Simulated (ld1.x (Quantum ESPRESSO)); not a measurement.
The numbers below are computed, except where a source is named.
**Pseudopotentials across the periodic table**

Generated with ld1.x 7.5 (TM, RRKJ, ultrasoft, PAW), atompaw 4.2 or ONCVPSP 4.0.1. The cutoff is in Ry: for ld1.x and atompaw files where the sum of valence levels is converged to 10 mRy in a Bessel basis, for ONCV files where the hardest occupied wave has 1 mHa per electron of residual kinetic energy. The error is the largest all-electron minus pseudo excitation energy over each file’s own test configurations (ionisations up to +4, promotions, holes and added fractions of an electron), all of which were solved. The labels leave out finer settings (local radius, basis sizes, second energies), which also bear on the numbers. Spin-polarised tests are not counted. The rows are a selection from randomly drawn settings: files with unsolved tests, undetermined cutoffs or missed reference levels are left out.

| element | potential | cutoff (Ry) | largest error (meV) | bound ghosts |
| --- | --- | --- | --- | --- |
| Li | RRKJ, PBE, non-relativistic, rc 2.15/4.20/3.75 (spd), local s, core correction no, reference 2s0 2p1 | 6 | -5.0 | none |
| Mn | TM, BLYP, scalar-relativistic, rc 2.45/2.85/1.60 (spd), local s, core correction yes, reference 3d5 4s1 4p1 | 90 | -327 | none |
| Po | ultrasoft, PBE, scalar-relativistic, rc 1.75/2.10/1.15 (spd), local smoothed, core correction no, reference 5d10 6s2 6p4 | 90 | -153 | none |

Task: Fill in the row for Hf: TM, PBE, non-relativistic, rc 2.55/4.20/2.15 (spd), local s, core correction yes, reference 5d2 6s2 6p0.

Result: cutoff 25 Ry, largest error -290 meV, bound ghosts: none.

Task: Fill in the row for Po: TM, revPBE, scalar-relativistic, rc 1.45/2.10/1.55 (spd), local s, core correction yes, reference 5d10 6s2 6p4.

Result: cutoff 70 Ry, largest error -195 meV, bound ghosts: none.

Run times: 5 timed runs behind this took 0.38 to 2.1 s of wall time each (median 1.3 s), on one thread (processor not recorded).
